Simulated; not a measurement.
The numbers below are computed, except where a source is named.
Neutral erbium, 68 electrons, occupied as [Xe] 4f12 6p2 (not the ground configuration). Level of theory: scalar-relativistic Kohn-Sham, MS2 meta-GGA, spin-polarised, spherical densities, finite nucleus; open shells are filled with parallel spins first (spin-orbit coupling, left out, can overturn this in heavy ions); meta-GGA in the generalised Kohn-Sham scheme; Fermi nuclear charge, rms radius 5.2516 fm (a radial shooting solver on a logarithmic mesh with Libxc functionals).

Unscreened Slater integrals over Kohn-Sham orbitals (hartree). They are taken over the spin-up orbitals.

\begin{tabular}{lr}
integral & value \\ \hline
F0(6p,6p) & 0.17498 \\
F2(6p,6p) & 0.095822 \\
F0(6p,4f) & 0.22852 \\
F2(6p,4f) & 0.020324 \\
G2(6p,4f) & 0.0051657 \\
G4(6p,4f) & 0.0045198 \\
F0(6p,5p) & 0.22277 \\
F2(6p,5p) & 0.039339 \\
G0(6p,5p) & 0.0069002 \\
G2(6p,5p) & 0.0089482 \\
F0(6p,5s) & 0.22487 \\
G1(6p,5s) & 0.011142 \\
F0(4f,4f) & 1.1606 \\
F2(4f,4f) & 0.53568 \\
F4(4f,4f) & 0.33320 \\
F6(4f,4f) & 0.23893 \\
F0(4f,5p) & 0.72625 \\
F2(4f,5p) & 0.24606 \\
G2(4f,5p) & 0.13403 \\
G4(4f,5p) & 0.10120 \\
F0(4f,5s) & 0.82806 \\
G3(4f,5s) & 0.15754 \\
F0(5p,5p) & 0.60659 \\
F2(5p,5p) & 0.32555 \\
F0(5p,5s) & 0.65459 \\
G1(5p,5s) & 0.43399 \\
F0(5s,5s) & 0.71910 \\
\end{tabular}

Derived for the open shells (J is the average intra-shell exchange parameter used in DFT+U). 4f: F4/F2 = 0.622, F6/F2 = 0.446, J = (286 F2 + 195 F4 + 250 F6)/6435 = 0.04319 hartree. 6p: J = F2/5 = 0.01916 hartree.

Run time: the calculation behind this took 0.33 s of wall time on one thread (processor not recorded).
